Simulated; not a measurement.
Computed with an electronic-structure code on PBE0-D4/def2-TZVP structures; ΔE is electronic, products minus reactants. CBS: MP2 limit from def2 TZ/QZ plus the TZ coupled-cluster correction, frozen cores. Functionals use def2-TZVPP. B3LYP here is the variant with VWN-RPA as its local correlation; programs differ in this. def2 core potentials past Kr. For Te outer-core shells are correlated without core-valence functions, which leaves a few kJ/mol of doubt a bond. Each species was taken in one conformer, which may not be the lowest.

Consider the ligand exchange at the Si–C bond: `FC([SiH3])[TeH]` + `NC(O)=S` → `OC(=S)N[SiH3]` + `FC[TeH]`.

```tsv
level	ΔE (kJ/mol)	difference from CCSD(T)/CBS
PBE-D4	-59.2	9.1
r2SCAN-D4	-64.8	3.5
PBE0-D4	-63.5	4.8
B3LYP-D4	-66.7	1.6
ωB97X-V	-66.7	1.6
ωB97M-V	-67.0	1.3
B2PLYP	-69.2	-0.9
PBE	-58.8	9.5
r2SCAN	-64.5	3.8
PBE0	-63.1	5.2
B3LYP	-66.1	2.2
HF/def2-TZVPP	-76.9	-8.6
MP2/def2-TZVPP	-72.8	-4.5
SCS-MP2/def2-TZVPP	-73.8	-5.5
CCSD/def2-TZVPP	-71.5	-3.2
CCSD(T)/def2-TZVPP	-70.9	-2.6
HF/def2-QZVPP	-77.6	-9.3
MP2/def2-QZVPP	-71.6	-3.3
SCS-MP2/def2-QZVPP	-72.6	-4.3
HF/CBS(def2)	-77.7	-9.4
MP2/CBS(def2)	-70.2	-1.9
CCSD/CBS(def2)	-69.0	-0.7
CCSD(T)/CBS	-68.3	0
```

Largest T1 diagnostic among the species: 0.016.

In def2-TZVPP, CCSD(T) changes the Hartree–Fock value by +6.0 kJ/mol (the triples alone add +0.7 kJ/mol) and MP2 changes it by +4.1 kJ/mol. From PBE to PBE0 (25 % exact exchange), in def2-TZVPP and without D4, ΔE moves by −4.3 kJ/mol.

CCSD(T)/CBS has its own doubt, a few kJ/mol and more with outer-core shells, so smaller differences from it don't rank the levels.

Wall times of runs on species here (6 to 10 atoms): PBE-D4/def2-TZVPP single point (4 runs), 1.2 to 2.7 s each; r2SCAN-D4/def2-TZVPP single point (4 runs), 1.9 to 4.8 s each; MP2/def2-QZVPP single point (4 runs), 7.5 to 23 s each; CCSD(T)/def2-TZVPP single point (4 runs), 25 s to 2.9 min each. They ran on 2 to 4 threads of various AMD EPYC, Arm Neoverse and Intel Xeon processors. The hosts were shared with other jobs. The program was a development build.
